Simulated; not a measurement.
A search over several starts for the lowest SCF solution of C2H6InN⁺, that is In(NCMe)H3 with one electron fewer at the given spin, in a small basis.

```yaml
crystal:
  periodic: [false, false, false]
  atoms:
    - {symbol: In, position_ang: [0.000521, 0.005050, -2.691257]}
    - {symbol: N, position_ang: [-0.009236, 0.000206, -0.254404]}
    - {symbol: C, position_ang: [-0.004856, -0.001568, 0.911909]}
    - {symbol: C, position_ang: [0.000935, -0.004391, 2.363918]}
    - {symbol: H, position_ang: [-1.037335, -0.038935, 2.749527]}
    - {symbol: H, position_ang: [0.493228, 0.912274, 2.745088]}
    - {symbol: H, position_ang: [0.551744, -0.888800, 2.741217]}
    - {symbol: H, position_ang: [1.745531, 0.006692, -2.844170]}
    - {symbol: H, position_ang: [-0.871415, 1.515031, -2.857773]}
    - {symbol: H, position_ang: [-0.869118, -1.505548, -2.864054]}
basis:
  gaussian: {orbitals: def2-SVP}
total_charge: 1
magnetization: {spin_polarized: true, initial_magnetization: 1}
hamiltonian: {xc: pbe0, dispersion: d4}
output: {orbitals: {seedname: orbitals}}
```

```sh
$ dft run in.yaml --threads 4 --pin off --events-out ev --progress --plain --max-ram 3916MiB
```

It prints (some lines left out):

```
Functional definition: PBE0
1084 factors; integrals over basis functions are off by at most 1.1e-3 eV
mean field evaluation 1: about -8808.7006 eV, gradient 4.2e1 eV
mean field evaluation 2: about -8790.2973 eV, gradient 6.4e1 eV
mean field evaluation 4: about -8817.3949 eV, gradient 6.1e0 eV
mean field evaluation 8: about -8817.8333 eV, gradient 7.5e-1 eV
mean field evaluation 16: about -8817.8394 eV, gradient 4.5e-2 eV
mean field evaluation 32: about -8817.8487 eV, gradient 1.3e-5 eV
mean field evaluation 64: about -8817.8274 eV, gradient 8.9e-1 eV
mean field evaluation 96: about -8817.8466 eV, gradient 2.7e-1 eV
mean field -8817.84899064 eV, -324.0499734532 hartree, gradient 5.9e-6 eV, S^2 0.763398; 6 other end points of the search recorded, 0 dependent functions left out
reference -8817.84902964 eV, -324.0499748864 hartree; 23, 22 occupied and 75, 76 virtual orbitals, 1084 factors
Total energy: -8817.96351585 eV, -324.0541821770 hartree
```

Hardware: 4 threads of Arm Neoverse V1 on a shared host. Wall time 12 s.

In the def2 sets In takes a core potential; there is no spin–orbit coupling.
